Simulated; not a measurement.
Reactions of CH$_{6}$BNO$_{2}$, SMILES `NB(O)CO`.

Computed with an electronic-structure code on PBE0-D4/def2-TZVP structures; ΔE is electronic, products minus reactants. CCSD(T)/CBS adds triple-zeta CCSD(T) − MP2 to the extrapolated MP2 energy (def2 sets, frozen cores). This one scheme is used for every species, atoms too. DFT in def2-TZVPP. Open shells (•) are unrestricted, without spin–orbit coupling. Spin–orbit coupling would lower the free atoms: a little for B, C, O. Bonds to As are less sure, by a few kJ/mol each and by 10 to 20 or more in all where they break to atoms, as the def2 sets lack core-valence functions. Scalar relativity is left out up to krypton. Each species was taken in one conformer, which may not be the lowest.

```csv
reaction,ωB97X-V (kJ/mol)
`NB(O)CO` + H₂ → `NBO` + CH₃OH,-29
`NB(O)CO` + HCl → `NB(O)Cl` + CH₃OH,-96
`NB(O)CO` + `B[AsH2]` → `B[AsH]CO` + `NBO`,26
`NB(O)CO` → `OBNCO`,32
`NB(O)CO` → `[CH2]` (triplet) + `NB(O)O`,278
`NB(O)CO` + `C=N` → `C=NB(N)O` + CH₃OH,-50
`NB(O)CO` + HCl → `NB(Cl)CO` + H₂O,16
`NB(O)CO` → B• + C• + 6 H• + N• + 2 O•,4374
`NB(O)CO` + `CBN` → `CBNCO` + `NBO`,23
```

Q: Give the CCSD(T)/CBS values in the same order. (Best estimate.)

A: The calculation gave: -28, -94, 24, 35, 262, -50, 12, 4368, 25 kJ/mol.

Largest T1 diagnostic: 0.014, for `B[AsH2]`.

Wall-clock times of runs on species here (2 to 13 atoms): PBE0-D4/def2-TZVPP single point (17 runs), 0.05 to 3.3 s each; PBE0-D4/def2-TZVP vibrational analysis (14 runs), 0.15 s to 2.7 min each. They ran on 2 to 4 threads of various AMD EPYC and Arm Neoverse processors (where recorded). Some hosts were shared with other jobs. The program was a development build.
